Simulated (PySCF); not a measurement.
NMR parameters of Ga(OMe)3

Ga(OMe)3, C3H9GaO3, point group C1.

Geometry:
| atom | x (Å) | y (Å) | z (Å) |
| --- | --- | --- | --- |
| Ga1 | 0.000 | -0.009 | 0.009 |
| O2 | 1.422 | 0.406 | -0.956 |
| C3 | 2.597 | -0.358 | -0.996 |
| H4 | 2.575 | -1.235 | -0.324 |
| H5 | 3.463 | 0.264 | -0.707 |
| H6 | 2.779 | -0.726 | -2.022 |
| O7 | -1.432 | 1.025 | -0.049 |
| C8 | -1.532 | 2.178 | -0.841 |
| H9 | -0.626 | 2.381 | -1.440 |
| H10 | -1.719 | 3.062 | -0.205 |
| H11 | -2.383 | 2.087 | -1.539 |
| O12 | 0.011 | -1.447 | 1.039 |
| C13 | -1.072 | -1.825 | 1.847 |
| H14 | -0.732 | -1.968 | 2.888 |
| H15 | -1.494 | -2.786 | 1.502 |
| H16 | -1.891 | -1.084 | 1.860 |

GIAO calculations in PySCF 2.14 on the PBE0-D3(BJ)/def2-SVP structure: isolated species, non-relativistic, equivalent atoms averaged; basis pcSseg-1 (pcSseg-2 on Ga).

(1) Give the isotropic shieldings (ppm) with B3LYP, PBE, PBE0.

(2) And the chemical shifts, against references computed in the same way?

(3) Which part of the shielding of Ga1 depends on the functional?

(4) What couplings does PBE/pcJ-1 (pcSseg-1 on Ga) (without the spin–dipole term) give?

## Answers

(1) 
| atoms | environment | B3LYP | PBE | PBE0 |
| --- | --- | --- | --- | --- |
| Ga1 | Ga bonded to 3 O | 1500 | 1460 | 1523 |
| O2/O7/O12 | oxygen bonded to C, Ga | 298.8 | 285.1 | 310.7 |
| C3/C8/C13 | carbon bonded to O, 3 H | 121.5 | 121.1 | 127.8 |
| H4/H5/H6/H9/H10/H11/H14/H15/H16 | hydrogen on a carbon bonded to O | 27.47 | 27.16 | 27.41 |
| HOMO–LUMO gap (eV) | – | 6.61 | 4.61 | 7.20 |

(2) 
```json
{"atoms": "Ga1", "nucleus, reference": "71Ga, [Ga(H2O)6]3+", "B3LYP": "299", "PBE": "287", "PBE0": "294"}
{"atoms": "O2/O7/O12", "nucleus, reference": "17O, H2O", "B3LYP": "35.2", "PBE": "49.5", "PBE0": "23.8"}
{"atoms": "C3/C8/C13", "nucleus, reference": "13C, TMS", "B3LYP": "57.8", "PBE": "58.9", "PBE0": "56.6"}
{"atoms": "H4/H5/H6/H9/H10/H11/H14/H15/H16", "nucleus, reference": "1H, TMS", "B3LYP": "3.92", "PBE": "4.04", "PBE0": "3.85"}
```

(3) Diamagnetic: B3LYP 2649, PBE 2649, PBE0 2648 ppm; paramagnetic: B3LYP -1149, PBE -1189, PBE0 -1125 ppm. The diamagnetic part, set mainly by inner electrons, hardly moves; the paramagnetic part goes with low-lying magnetically allowed excitations and carries the spread.

(4) 1J(C3,H4) = 133.0, 1J(O2,C3) = 25.8, 2J(H4,H5) = -9.9, 2J(O2,H4) = -6.7 Hz (averaged over equivalent pairs; isotopes 13C, 1H, 17O).

Relativistic effects, spin–orbit coupling among them, are left out; they matter for Ga and for the light atoms bonded to it. Experimental scales use liquid or dissolved standards, which lie at an offset from isolated H2O (liquid H2O: subtract about 36 ppm).

Wall time of the runs with 16 atoms in the input: B3LYP/pcSseg-1 Ga:pcSseg-2 NMR shielding, 54 s; PBE/pcSseg-1 Ga:pcSseg-2 NMR shielding, 66 s; PBE/pcJ-1 Ga:pcSseg-1 indirect spin-spin coupling, 73 s; PBE0/pcSseg-1 Ga:pcSseg-2 NMR shielding, 75 s. They ran on one thread of Arm Neoverse N1. The times give a sense of scale, and aren't a controlled comparison. The hosts were shared, so the times are rough.
